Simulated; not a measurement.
All-electron atom: Th9+ in [Hg] 6p1. All-electron calculation, scalar-relativistic Kohn-Sham, exchange-only LDA, spin-polarised, spherical densities, point nucleus; open shells are filled with parallel spins first (spin-orbit coupling, left out, can overturn this in heavy ions). Program: a radial shooting solver on a logarithmic mesh with Libxc functionals.

Normalised radial functions P(r) = r R(r), r in bohr:

| r | 5p up | 6s up |
|---|---|---|
| 0.0006419 | 0.0024 | 0.0506 |
| 0.0007413 | 0.0030 | 0.0558 |
| 0.0008561 | 0.0037 | 0.0614 |
| 0.0009887 | 0.0047 | 0.0674 |
| 0.001142 | 0.0060 | 0.0738 |
| 0.001319 | 0.0075 | 0.0807 |
| 0.001535 | 0.0096 | 0.0882 |
| 0.001773 | 0.0120 | 0.0956 |
| 0.002048 | 0.0151 | 0.1032 |
| 0.002365 | 0.0190 | 0.1107 |
| 0.002731 | 0.0239 | 0.1180 |
| 0.003154 | 0.0299 | 0.1248 |
| 0.003642 | 0.0375 | 0.1308 |
| 0.004207 | 0.0468 | 0.1354 |
| 0.004858 | 0.0582 | 0.1382 |
| 0.00561 | 0.0721 | 0.1386 |
| 0.006479 | 0.0890 | 0.1357 |
| 0.007483 | 0.1092 | 0.1289 |
| 0.008711 | 0.1346 | 0.1165 |
| 0.01006 | 0.1627 | 0.0990 |
| 0.01162 | 0.1946 | 0.0753 |
| 0.01342 | 0.2300 | 0.0451 |
| 0.0155 | 0.2679 | 0.0087 |
| 0.0179 | 0.3065 | -0.0331 |
| 0.02067 | 0.3428 | -0.0782 |
| 0.02387 | 0.3730 | -0.1235 |
| 0.02757 | 0.3915 | -0.1644 |
| 0.03184 | 0.3920 | -0.1951 |
| 0.03677 | 0.3672 | -0.2089 |
| 0.04246 | 0.3104 | -0.1993 |
| 0.04904 | 0.2172 | -0.1614 |
| 0.05709 | 0.0792 | -0.0892 |
| 0.06593 | -0.0815 | 0.0051 |
| 0.07614 | -0.2542 | 0.1123 |
| 0.08794 | -0.4121 | 0.2124 |
| 0.1016 | -0.5204 | 0.2801 |
| 0.1173 | -0.5428 | 0.2903 |
| 0.1355 | -0.4522 | 0.2263 |
| 0.1564 | -0.2428 | 0.0894 |
| 0.1807 | 0.0588 | -0.0946 |
| 0.2086 | 0.3901 | -0.2764 |
| 0.241 | 0.6628 | -0.3939 |
| 0.2783 | 0.7857 | -0.3934 |
| 0.3214 | 0.6965 | -0.2533 |
| 0.3741 | 0.3656 | 0.0159 |
| 0.4321 | -0.1093 | 0.3073 |
| 0.499 | -0.6282 | 0.5313 |
| 0.5763 | -1.0646 | 0.5968 |
| 0.6656 | -1.3192 | 0.4587 |
| 0.7686 | -1.3529 | 0.1395 |
| 0.8877 | -1.1947 | -0.2765 |
| 1.025 | -0.9217 | -0.6737 |
| 1.184 | -0.6231 | -0.9473 |
| 1.367 | -0.3674 | -1.0386 |
| 1.579 | -0.1870 | -0.9507 |
| 1.824 | -0.0808 | -0.7407 |
| 2.123 | -0.0273 | -0.4778 |
| 2.452 | -0.0078 | -0.2645 |
| 2.832 | -0.0018 | -0.1213 |
| 3.27 | -0.0003 | -0.0452 |
| 3.777 | 0.0000 | -0.0133 |
| 4.362 | 0.0000 | -0.0030 |
| 5.037 | 0.0000 | -0.0005 |

5p up: eigenvalue -298.46 eV, 3 radial nodes at r = 0.0614, 0.176, 0.419 bohr, <r> = 0.781 bohr, 90 % of the charge inside 1.11 bohr. 6s up: eigenvalue -146.16 eV, 5 radial nodes at r = 0.0160, 0.0655, 0.168, 0.371, 0.808 bohr, <r> = 1.43 bohr, 90 % of the charge inside 1.99 bohr.

Timing: the run behind this needed 0.33 s of wall time on one thread (processor not recorded).
